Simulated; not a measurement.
A set of 12 reactions (ligand exchange), with CCSD(T)/CBS values in kJ/mol:

```json
{"reaction": "`[SiH3][SbH2]` + `COCS` → `COCS[SiH3]` + `[SbH3]`", "ΔE": "-20.1"}
{"reaction": "`F[Si]1([SiH3])[O][GeH2]1` + `C=C(F)S` → `C=C(F)S[SiH3]` + `F[SiH]1[O][GeH2]1`", "ΔE": "-55.9"}
{"reaction": "`C[CH](C)[Mg][OH]` + NH₃ → `[NH2][Mg][OH]` + `CCC`", "ΔE": "-94.6"}
{"reaction": "`N[SiH]([SiH3])O[SiH3]` + `OBCl` → `[SiH3]OBCl` + `N[SiH2]O[SiH3]`", "ΔE": "-91.9"}
{"reaction": "`B[SiH2]N[SiH2]F` + `O[SiH2][SiH3]` → `F[SiH2]O[SiH2][SiH3]` + `B[SiH2]N`", "ΔE": "-55.1"}
{"reaction": "`CN([SiH2]F)[SiH](O)O` + `O[Si](O)(F)F` → `O[SiH](O)O[Si](O)(F)F` + `CN[SiH2]F`", "ΔE": "-70.6"}
{"reaction": "`CO[SiH2][SiH2]N` + `O[SiH](O)F` → `CO[SiH2]O[SiH](O)F` + `N[SiH3]`", "ΔE": "-146.0"}
{"reaction": "`[SiH3]BS[SiH3]` + `BO` → `BOB[SiH3]` + `[SiH3]S`", "ΔE": "-1.1"}
{"reaction": "`CC(C)=CBF` + H₂S → `FBS` + `C=C(C)C`", "ΔE": "-49.1"}
{"reaction": "`C[SiH](C)[GeH3]` + `N[SiH](F)Cl` → `F[SiH](Cl)[NH][GeH3]` + `C[SiH2]C`", "ΔE": "5.7"}
{"reaction": "`C[SiH2]O[SiH2]F` + NH₃ → `C[SiH2]N` + `O[SiH2]F`", "ΔE": "67.8"}
{"reaction": "`FC#[C][GeH3]` + `[GeH3][TeH]` → `[GeH3][Te][GeH3]` + `C#CF`", "ΔE": "-49.2"}
```

Gas-phase electronic energies from the program, PBE0-D4/def2-TZVP geometries. CBS: MP2 limit from def2 TZ/QZ plus the TZ coupled-cluster correction, frozen cores. This one scheme is used for every species. DFT in def2-TZVPP. def2 core potentials past Kr. For Ge, Mg, Sb, Te outer-core shells are correlated without core-valence functions, which leaves a few kJ/mol of doubt a bond. Scalar relativity is left out up to krypton. One conformer a species, not always the lowest.

Give the mean, mean absolute and largest difference (level minus CCSD(T)/CBS, kJ/mol) for: PBE-D4, PBE0-D4, ωB97X-V, ωB97M-V, PBE, PBE0, MP2/def2-TZVPP, SCS-MP2/def2-TZVPP, CCSD/def2-TZVPP, CCSD(T)/def2-TZVPP, HF/def2-QZVPP, SCS-MP2/def2-QZVPP, MP2/CBS(def2), CCSD/CBS(def2). (Best estimate.)

The calculation gave: 
```tsv
level	mean	mean absolute	largest
PBE-D4	10.0	11.8	30.2
PBE0-D4	6.1	7.3	21.2
ωB97X-V	0.1	3.1	-5.6
ωB97M-V	-0.5	2.4	5.7
PBE	9.0	11.3	30.4
PBE0	5.2	6.8	20.0
MP2/def2-TZVPP	-2.3	4.3	-8.6
SCS-MP2/def2-TZVPP	-4.4	6.0	-12.3
CCSD/def2-TZVPP	-1.7	3.7	10.0
CCSD(T)/def2-TZVPP	0.2	1.9	9.4
HF/def2-QZVPP	-14.5	17.9	-33.3
SCS-MP2/def2-QZVPP	-4.9	5.7	-13.3
MP2/CBS(def2)	-2.5	3.9	-9.6
CCSD/CBS(def2)	-2.0	2.5	-6.0
```

The largest T1 diagnostic in the set is 0.015, for `[SiH3]BS[SiH3]` (customary mark 0.02).

CCSD(T)/CBS is a level of theory with its own doubt, and the functionals carry their triple-zeta basis error, so these figures describe this set and don't rank the functionals.

Wall times of runs on species here (3 to 15 atoms): PBE-D4/def2-TZVPP single point (47 runs), 0.2 to 9.5 s each on 2 to 4 threads, plus one NVIDIA H100 GPU for 5 of the runs; B97M-V/def2-TZVPP single point (34 runs), 0.55 to 75 s each on 2 to 4 threads; MP2/def2-QZVPP single point (34 runs), 2.5 to 44 s each on 2 to 4 threads, plus one NVIDIA H100 GPU for 5 of the runs; PBE0-D4/def2-TZVP vibrational analysis (34 runs), 2.9 s to 4.7 min each on 2 to 4 threads. They ran on various AMD EPYC, Arm Neoverse and Intel Xeon processors (where recorded). Some hosts and some GPUs were shared, and the program was a development build.
